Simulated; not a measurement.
Coupled-cluster diagnostics for BMe2(SiH3) (C₂H₉BSi).

Geometry of the singlet (PBE-D4/def2-SVP):

```xyz
13

B     0.079   -0.056    0.168
C     1.030    0.799    1.078
H     1.160    0.419    2.113
H     0.813    1.886    1.093
H     2.030    0.714    0.583
C    -0.316   -1.525    0.562
H    -1.239   -1.394    1.181
H     0.418   -2.032    1.223
H    -0.605   -2.197   -0.270
Si   -0.675    0.714   -1.566
H    -0.162   -0.070   -2.754
H    -0.351    2.168   -1.812
H    -2.181    0.576   -1.598
```

Correlated methods freeze 8 core orbitals.

Q: Estimate the CCSD(T) correlation energy, the shares of MP2 and (T), T1 and the reference's ⟨S²⟩ for: charge 0, singlet, own geometry in def2-TZVPP; and the rough time on 4 threads of Arm Neoverse V2 on a shared host.

A: 
```
                          state       basis  correlation (eV)  MP2 share (%)  (T) share (%)     T1  ⟨S²⟩ (pure)  wall time
charge 0, singlet, own geometry  def2-TZVPP           -18.323           87.2            3.5  0.011  0.00 (0.00)      5 min
```
Customary marks for T1 are 0.02 (closed shells), 0.045 (open shells) and about 0.05 (3d metals). T1 stays under 0.02 throughout.
